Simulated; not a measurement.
# Abstraction of H: CH4O + InH(OH) → CH3O + InH2(OH)

Species: CH4O (methanol) `CO`, singlet; InH(OH), doublet; CH3O (hydroxymethyl radical) `[CH2]O`, doublet; InH2(OH), singlet. A radical takes H: the energy is the difference in strength between the C–H bond broken and the In–H bond made.

Shapes, held fixed at every level: PBE0-D4/def2-TZVP. Flexible molecules stand in one conformer, not always the lowest. Programs: an electronic-structure code. The zero-point and thermal change to 298 K, harmonic and unscaled (PBE0-D4/def2-TZVP), is -15.8 kJ/mol.

(1) Estimate ΔH(298 K) of this reaction.

Results:

(1) The highest level, CCSD(T)/def2-TZVPP, gives ΔH(298 K) = +105.7 kJ/mol; the levels span +91.2 to +113.8. The column of differences is taken from that level and isn't an error. No measured value is set beside it here. Open shells run unrestricted. For atoms past krypton def2 sets carry core potentials with scalar relativity. Outer-core shells of In are correlated, in sets that cover them unevenly. Core time is wall time times threads, on shared x86 and Arm servers, and rough.

| level | kind | ΔH(298 K) (kJ/mol) | less CCSD(T)/def2-TZVPP | core time (sum over the molecules) |
| --- | --- | --- | --- | --- |
| MP2/def2-SVP | perturbation theory | +113.5 | +7.8 | – |
| HF/def2-TZVPP | Hartree–Fock | +91.2 | -14.5 | – |
| SPW92/def2-TZVPP | LDA | +113.8 | +8.1 | 4.9 s |
| PBE-D4/def2-TZVPP | GGA | +112.1 | +6.4 | 10 s |
| PBE0-D4/def2-TZVPP | global hybrid | +107.8 | +2.1 | 9.3 s |
| r2SCAN0-D4/def2-TZVPP | global hybrid | +101.4 | -4.3 | 17 s |
| wB97M-V/def2-TZVPP | range-separated hybrid | +104.5 | -1.2 | 36 s |
| CCSD(T)/def2-TZVPP | coupled cluster or CI | +105.7 | 0.0 | 82 s |

Timing: 32 timed runs behind this (inputs of 4 to 6 atoms) took 0.55 to 29 s of wall time each (median 1.7 s), on 2 threads of AMD EPYC 7R13 (where recorded). Among them: CCSD(T)/def2-SVP single point (4 runs), 0.55 to 1.9 s each; PBE-D4/def2-TZVPP single point (4 runs), 1 to 1.4 s each; wB97M-V/def2-TZVPP single point (4 runs), 3.4 to 5.5 s each; PBE0-D4/def2-TZVP vibrational analysis (4 runs), 20 to 29 s each. Each time covers all that its run computed. Some hosts were shared with other jobs. The program was a development build.
